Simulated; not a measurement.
Results of a calculation; reference values are marked as such.
Yb2+, configuration [Xe] 4f14.

Code: a radial shooting solver on a logarithmic mesh with Libxc functionals. Model: Dirac Kohn-Sham, PBE, spin-unpolarised, spherical densities, finite nucleus; Fermi nuclear charge, rms radius 5.3108 fm.

Energy parts (Ry):
total: -28147.1864
kinetic: 31260.5890
electron-nucleus: -69818.4455
Hartree: 10999.3091
exchange-correlation: -588.6389

Orbitals (lengths in bohr, moments of r in powers of bohr; <r^-3> diverges for s and p1/2; r(max) is where P^2 peaks):
| orbital | occ. | eigenvalue (Ry) | <r> | <1/r> | <r^-3> | r(max) | small-component weight |
|---|---|---|---|---|---|---|---|
| 1s1/2 | 2 | -4495.530 | 0.01966 | 80.61 | - | 0.01237 | 6.90e-02 |
| 2s1/2 | 2 | -762.1159 | 0.08275 | 19.46 | - | 0.07077 | 1.55e-02 |
| 2p1/2 | 2 | -727.0631 | 0.06872 | 19.44 | - | 0.05296 | 1.55e-02 |
| 2p3/2 | 4 | -650.1090 | 0.07622 | 16.69 | 13470 | 0.05938 | 1.42e-02 |
| 3s1/2 | 2 | -172.5979 | 0.2163 | 7.134 | - | 0.1997 | 5.03e-03 |
| 3p1/2 | 2 | -157.1082 | 0.2061 | 7.051 | - | 0.1874 | 4.97e-03 |
| 3p3/2 | 4 | -140.7741 | 0.2201 | 6.345 | 2976 | 0.2008 | 4.59e-03 |
| 3d3/2 | 4 | -114.3812 | 0.1935 | 6.234 | 509.4 | 0.1581 | 4.47e-03 |
| 3d5/2 | 6 | -110.8124 | 0.1978 | 6.063 | 441.4 | 0.1618 | 4.36e-03 |
| 4s1/2 | 2 | -34.81257 | 0.4879 | 2.985 | - | 0.4556 | 1.62e-03 |
| 4p1/2 | 2 | -28.54121 | 0.4957 | 2.874 | - | 0.4569 | 1.54e-03 |
| 4p3/2 | 4 | -24.84542 | 0.5281 | 2.629 | 673.2 | 0.4853 | 1.39e-03 |
| 4d3/2 | 4 | -14.52648 | 0.5536 | 2.406 | 99.11 | 0.4860 | 1.20e-03 |
| 4d5/2 | 6 | -13.85383 | 0.5651 | 2.346 | 84.20 | 0.4952 | 1.16e-03 |
| 4f5/2 | 6 | -1.34892 | 0.7695 | 1.753 | 12.70 | 0.4807 | 7.09e-04 |
| 4f7/2 | 8 | -1.25193 | 0.7902 | 1.719 | 12.04 | 0.4863 | 6.88e-04 |
| 5s1/2 | 2 | -5.11370 | 1.208 | 1.105 | - | 1.072 | 3.22e-04 |
| 5p1/2 | 2 | -3.41977 | 1.363 | 0.9679 | - | 1.170 | 2.51e-04 |
| 5p3/2 | 4 | -2.96923 | 1.476 | 0.8819 | 80.00 | 1.261 | 2.15e-04 |

The highest occupied level is 4f7/2 at -17.033 eV. Summed over all electrons, <r^2> = 36.15 bohr^2, which gives a Langevin (diamagnetic) susceptibility term of -28.6 x 10^-6 cm^3/mol. For comparison, the ionisation energy in NIST's Atomic Spectra Database is 25.05 eV (semi-empirical). In exact Kohn-Sham theory the highest level is minus the ionisation energy, but local and semilocal functionals leave it too shallow, through self-interaction and a potential that decays too fast; potentials with the right tail come closer. The density falls to 0.001 e/bohr^3 at r = 3.30 bohr. The electron density at the nucleus is 1.027e+06 e/bohr^3.

Cost: the run behind this took 0.12 s of wall time on one thread (processor not recorded).
